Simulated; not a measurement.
## Nudged elastic band run: H6C17F4

Input:

```yaml
crystal:
  lattice:
    - [5.048742, 0.0, 0.0]
    - [2.524371, 4.372339, 0.0]
    - [0.0, 0.0, 17.776426]
  atoms:
    - { symbol: H, position: [0.1666667, 0.1666667, 0.0562543] }
    - { symbol: H, position: [0.6666667, 0.1666667, 0.0562543] }
    - { symbol: H, position: [0.1666667, 0.6666667, 0.0562543] }
    - { symbol: H, position: [0.6666667, 0.6666667, 0.0562543] }
    - { symbol: C, position: [0.1666667, 0.1666667, 0.118134] }
    - { symbol: C, position: [0.6666667, 0.1666667, 0.118134] }
    - { symbol: C, position: [0.1666667, 0.6666667, 0.118134] }
    - { symbol: C, position: [0.6666667, 0.6666667, 0.118134] }
    - { symbol: C, position: [-0.1666667, 0.3333333, 0.147121] }
    - { symbol: C, position: [0.3333333, 0.3333333, 0.147121] }
    - { symbol: C, position: [-0.1666667, 0.8333333, 0.147121] }
    - { symbol: C, position: [0.3333333, 0.8333333, 0.147121] }
    - { symbol: C, position: [-0.16287663, 0.32575487, 0.2342783] }
    - { symbol: C, position: [0.33716919, 0.32565648, 0.23424612] }
    - { symbol: C, position: [-0.16451734, 0.82918116, 0.23754164] }
    - { symbol: C, position: [0.33538756, 0.82908374, 0.23742002] }
    - { symbol: C, position: [0.0038044, -0.00755194, 0.25321931] }
    - { symbol: C, position: [0.50387315, -0.00777851, 0.25320507] }
    - { symbol: C, position: [0.00459196, 0.4909612, 0.26217171] }
    - { symbol: C, position: [0.50441269, 0.49098166, 0.26215011] }
    - { symbol: H, position: [0.00661855, 0.4873627, 0.32428713] }
    - { symbol: H, position: [0.50593871, 0.48762101, 0.3242731] }
    - { symbol: C, position: [0.53830997, 0.93685966, 0.44595142] }
    - { symbol: F, position: [0.70430931, 1.03596025, 0.4121485] }
    - { symbol: F, position: [0.26673927, 1.05643897, 0.41428599] }
    - { symbol: F, position: [0.67776902, 0.63538416, 0.44124916] }
    - { symbol: F, position: [0.50570381, 1.0168982, 0.51762904] }
basis:
  ecutwfc: 420.0
kpoints:
  mp_grid: { grid: [3, 3, 1] }
hamiltonian:
  xc: lda
  pseudopotentials: { kind: paw, paw: { folder: soft_1 } }
scf:
  occupations: { method: fermi_dirac, width: 0.05 }
  lower_state_search: "off"
neb:
  images: 5
  f_tol: 0.05
  initial_path: idpp
  max_iterations: 80
  optimiser: lbfgs
  constraints: [{ sites: [0, 1, 2, 3, 4, 5, 6, 7, 8, 9, 10, 11] }]
  final_atoms:
    - { symbol: H, position: [0.16666668, 0.16666667, 0.05625428] }
    - { symbol: H, position: [0.66666673, 0.16666667, 0.05625428] }
    - { symbol: H, position: [0.16666669, 0.6666667, 0.05625428] }
    - { symbol: H, position: [0.66666673, 0.6666667, 0.05625428] }
    - { symbol: C, position: [0.16666668, 0.16666667, 0.11813398] }
    - { symbol: C, position: [0.66666673, 0.16666667, 0.11813398] }
    - { symbol: C, position: [0.16666669, 0.6666667, 0.11813398] }
    - { symbol: C, position: [0.66666673, 0.6666667, 0.11813398] }
    - { symbol: C, position: [-0.16666667, 0.33333335, 0.14712097] }
    - { symbol: C, position: [0.33333337, 0.33333335, 0.14712097] }
    - { symbol: C, position: [-0.16666666, 0.83333337, 0.14712097] }
    - { symbol: C, position: [0.33333338, 0.83333337, 0.14712097] }
    - { symbol: C, position: [-0.16596747, 0.33197458, 0.23398121] }
    - { symbol: C, position: [0.33087749, 0.33828712, 0.23359691] }
    - { symbol: C, position: [-0.16987241, 0.83344336, 0.23288477] }
    - { symbol: C, position: [0.33647381, 0.83345182, 0.23289001] }
    - { symbol: C, position: [0.00599899, -0.01196146, 0.25840566] }
    - { symbol: C, position: [0.49461506, 0.01085818, 0.26558941] }
    - { symbol: C, position: [-0.00263189, 0.50230649, 0.25969399] }
    - { symbol: C, position: [0.50036445, 0.50231911, 0.25969308] }
    - { symbol: H, position: [-0.00717354, 0.51073678, 0.32089828] }
    - { symbol: H, position: [0.49644011, 0.51072406, 0.32089832] }
    - { symbol: C, position: [0.48124698, 1.03771521, 0.35857016] }
    - { symbol: F, position: [1.03898481, 0.92198078, 0.33398009] }
    - { symbol: F, position: [0.20310575, 1.19029533, 0.38977276] }
    - { symbol: F, position: [0.60664195, 0.19044911, 0.38979732] }
    - { symbol: F, position: [0.62060722, 0.75904214, 0.38963029] }
  order_check: true
```

Launched with:

```bash
$ dft run input.yaml --threads 2 --pin off --max-ram 5120MiB --backend cpu --events-out ev --progress --plain --runs-dir out
```

Output, in part (warnings, iteration lines):

```
NEB end point (image 0): max|allowed force component| = 6.067e-3 eV/Å (the criterion of neb.relax_end_points is 1.000e-2)
NEB end point (image 6): max|allowed force component| = 4.731e-3 eV/Å (the criterion of neb.relax_end_points is 1.000e-2)
NEB iter   1: max|band force component| = 3.363e0 eV/Å  barrier→ = 5.7232 eV  barrier← = 7.9555 eV  Δτ_max = 0.0511 Å  (90 SCF iters)
NEB iter   2: max|band force component| = 2.712e0 eV/Å  barrier→ = 5.5399 eV  barrier← = 7.7722 eV  Δτ_max = 0.1617 Å  (45 SCF iters)
NEB iter   3: max|band force component| = 4.084e0 eV/Å  barrier→ = 5.4253 eV  barrier← = 7.6576 eV  Δτ_max = 0.0605 Å  (50 SCF iters)
NEB iter   4: max|band force component| = 2.264e0 eV/Å  barrier→ = 5.2763 eV  barrier← = 7.5086 eV  Δτ_max = 0.0330 Å  (43 SCF iters)
NEB iter   5: max|band force component| = 1.467e0 eV/Å  barrier→ = 5.2208 eV  barrier← = 7.4531 eV  Δτ_max = 0.2000 Å  (39 SCF iters)
NEB iter   6: max|band force component| = 4.279e0 eV/Å  barrier→ = 4.9670 eV  barrier← = 7.1993 eV  Δτ_max = 0.0792 Å  (49 SCF iters)
NEB iter   7: max|band force component| = 1.585e0 eV/Å  barrier→ = 4.9232 eV  barrier← = 7.1555 eV  Δτ_max = 0.0229 Å  (41 SCF iters)
NEB iter   8: max|band force component| = 8.456e-1 eV/Å  barrier→ = 4.8827 eV  barrier← = 7.1150 eV  Δτ_max = 0.0673 Å  (39 SCF iters)
[... lines left out ...]
Error: NEB band did not converge after 80 iterations: max|band force component| = 4.46e-1 eV/Å (threshold 5.0e-2); raise `neb.max_iterations` in a new run, which can start from the last band evaluated (`neb.initial_path`, with `crystal.atoms` and `neb.final_atoms` set to its first and last images), …
```

It did not converge within its limit. The band didn't meet its force threshold, so its energies are provisional: the largest band force was still 0.45 eV/Å, and over the last iterations the top stayed at 0.35 eV. Neighbouring images lie up to 1.7 Å apart, so the band is torn or far too coarse. Limits of this set-up: coarse k mesh, thin slab, slab without dipole correction, no dispersion correction for a molecule that may bind weakly, PAW files made for another functional.

Final band (atoms are numbered from 1 in the order of the input):

```csv
image,path coordinate (Å),energy (eV),C23–F24 (Å),C17–F24 (Å),C18–C23 (Å)
0,0.00,0.00,1.32,3.16,3.44
1,1.51,0.08,1.32,2.65,3.17
2,3.07,0.35,1.32,2.32,3.10
3,4.78,-0.96,2.40,1.39,2.31
4,6.47,-1.58,2.39,1.36,1.74
5,8.19,-0.74,2.46,1.36,1.91
6,9.92,-2.23,2.61,1.37,1.66
```

Run time: 45 min on 2 threads of Arm Neoverse V1, on a shared host, peak memory 1.2 GiB.
